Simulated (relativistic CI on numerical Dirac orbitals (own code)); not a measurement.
**What each ingredient does to the levels of Es LV**

Base calculation: Dirac-Coulomb-Breit CI, orbitals from a KLI potential per configuration, QED by a radiative potential, unscaled Slater integrals.

Configuration list (outside the closed core [Ar] 3d10): 4s2 4p6 4d9, 4s2 4p6 4d8 4f, 4s2 4p5 4d10, 4s2 4p5 4d9 4f, 4s 4p6 4d10, 4s 4p6 4d9 4f, 4s2 4p6 4d8 5s, 4s2 4p6 4d7 4f 5s, 4s2 4p6 4d8 5p, 4s2 4p5 4d9 5s, 4s2 4p6 4d8 5f, 4s2 4p6 4d7 5s 5p, 4p6 4d10 4f, 4s2 4p5 4d9 5d, 4s 4p6 4d9 5s, 4s2 4p6 4d8 6p, 4p6 4d10 5p, 4p6 4d9 4f2, 4p6 4d8 4f3, 4p5 4d10 4f2, 4p5 4d9 4f3, 4p6 4d8 4f2 5s, 4p6 4d10 5s, 4p5 4d10 4f 5s, 4p6 4d9 5s2, 4p6 4d8 4f 5s2, 4p5 4d10 5s2, 4p5 4d9 4f 5s2. Double excitations out of closed p, d and f shells are left out; levels of such configurations are missing from the list, as are those of other unlisted configurations, and high levels can miss mixing partners. These lack a partner that the ground configuration has and come out too high: 4s2 4p6 4d8 5p, 4s2 4p5 4d9 5s, 4s2 4p6 4d8 5f, 4s2 4p5 4d9 5d, 4s2 4p6 4d8 6p.

Variants: (1) configuration mixing switched off. Shifts of the energy above 4s2 4p6 4d9 2D_5/2, in eV, for the lowest level and the first level of each name with at least 55 % of one term (blank where a level changes its place among those of its configuration and J or its character, or is not in the variant):

```csv
Level,Base,Δ(1)
4s2 4p6 4d9 2D_5/2,0.000,0.000
4s2 4p6 4d9 2D_3/2,80.562,-0.303
4s2 4p6 4d8 4f 4I°_15/2,339.359,-1.977
4s2 4p6 4d8 4f 4H°_13/2,342.854,-1.911
4s2 4p6 4d8 4f 4F°_3/2,389.771,
4s2 4p6 4d8 4f 4I°_11/2,397.098,-1.970
4s2 4p6 4d8 4f 2K°_13/2,400.621,-1.977
4s2 4p6 4d8 4f 2I°_11/2,413.704,-1.960
4s2 4p6 4d8 4f 4I°_13/2,419.992,-1.963
4s2 4p6 4d8 4f 2K°_15/2,423.918,-1.979
```

At this charge energies of transitions that change n are usually good to better than 1 %, and those within a shell (Δn = 0) to a few per cent.

Ionisation energy from the two ground configurations alone: base 3369.53 eV. The NIST ASD value (theoretical) is 3370 eV.

LS names give the leading component of a level, which can be under half, so a name can repeat, a term be missing and a line seem to break the LS rules.

Timing: two timed runs behind this needed 13 s of wall time each, on one thread of Arm Neoverse N1. The hosts were shared, so the times are rough.
